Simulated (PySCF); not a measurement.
C4H4F5N.
Structure used (GFN2-xTB), in Å, numbered top down from 1:
```xyz
14
C4H4F5N angstrom
N      2.110    0.100    1.142
C      1.520    0.107    0.041
C      0.470   -0.934   -0.230
C     -0.839   -0.316   -0.696
F     -1.749   -1.279   -0.980
F     -0.673    0.388   -1.843
C     -1.473    0.636    0.354
F     -2.674    1.063   -0.022
F     -0.706    1.711    0.550
F     -1.610    0.020    1.529
H      2.821    0.814    1.275
H      1.695    0.807   -0.785
H      0.814   -1.596   -1.030
H      0.293   -1.521    0.673
```

Computed, not measured: PBE0/pcSseg-1 in PySCF (dipole) on a GFN2-xTB geometry, gas phase.

Take the most abundant isotopes and a rigid rotor. The values belong to one conformer with, in the numbering `[H]/[N:1]=[CH:2]/[CH2:3][C:4]([F:5])([F:6])[C:7]([F:8])([F:9])[F:10]`, N1–C2–C3–C4 128°, C2–C3–C4–F5 178°.

Question: Give the principal moments of inertia and the rotational constants in MHz.

Answer: Ia = 282.35, Ib = 429.61, Ic = 522.14 u·Å²; 505379 MHz·u·Å²/I gives A = 1790, B = 1176, C = 967.9 MHz.

Question: What kind of rotor is it?

Answer: An asymmetric top: κ = (2 × 1176 − 1790 − 967.9)/(1790 − 967.9) = -0.49.

Question: What does the inertial defect say?

Answer: Not planar: Δ = Ic − Ia − Ib = -189.82 u·Å². For a rigid frame Δ = −2 Σ m c², so Σ m c² = 94.91 u·Å² lies off the ab plane: 4.94 from hydrogen and 89.97 from heavier atoms. The atom farthest from that plane is 1.60 Å away.

Question: List the rotational levels J(Ka,Kc) to J = 2 (MHz).

Answer: Above 0(0,0):
J = 1: 1(0,1) 2144, 1(1,1) 2758, 1(1,0) 2966
J = 2: 2(0,2) 6388, 2(1,2) 6838, 2(1,1) 7463, 2(2,1) 9304, 2(2,0) 9349
The levels of one J sum to (2J + 1)J(J + 1)(A + B + C)/3.

Question: Predict some low-J microwave lines.

Answer: The dipole components are |μa| = 1.83 D, |μb| = 0.89 D, |μc| = 0.94 D. The squared components, which scale the intensities, stand as 1.00 : 0.23 : 0.26 (a : b : c). Some lines, for components of 0.1 D or more:

```
type  branch         J(Ka,Kc)   MHz  lower level (cm⁻¹)
   c       Q  2(1,2) ← 2(0,2)   450               0.213
   c       Q  1(1,1) ← 1(0,1)   613               0.072
   a       Q  2(1,1) ← 2(1,2)   625               0.228
   b       Q  1(1,0) ← 1(0,1)   822               0.072
   b       Q  2(1,1) ← 2(0,2)  1075               0.213
   b       Q  2(2,0) ← 2(1,1)  1885               0.249
   a       R  1(0,1) ← 0(0,0)  2144               0.000
   b       Q  2(2,1) ← 2(1,2)  2466               0.228
   b       R  1(1,1) ← 0(0,0)  2758               0.000
   b       R  2(0,2) ← 1(1,1)  3630               0.092
   a       R  2(1,2) ← 1(1,1)  4080               0.092
   a       R  2(0,2) ← 1(0,1)  4244               0.072
   a       R  2(1,1) ← 1(1,0)  4497               0.099
   c       R  2(1,1) ← 1(0,1)  5319               0.072
   b       R  2(2,1) ← 1(1,0)  6338               0.099
   c       R  2(2,1) ← 1(1,1)  6546               0.092
   b       R  2(2,0) ← 1(1,1)  6591               0.092
```

Question: Estimate the classical rotational partition function at 10 K, 25 K and 100 K.

Answer: Point group C1, symmetry number σ = 1; q = (√π/σ)·√((kT/h)³/(ABC)), k/h = 20836.6 MHz/K: 3730 at 10 K, 14800 at 25 K, 118000 at 100 K.

Stationary, but not proved a minimum. Zero-point vibration and centrifugal distortion are left out. Quadrupole hyperfine structure (14N) is left out.

Cost: the PBE0/pcSseg-1 NMR shielding run behind this (14 atoms in its input) took 27 s (wall time) on one thread (processor not recorded).
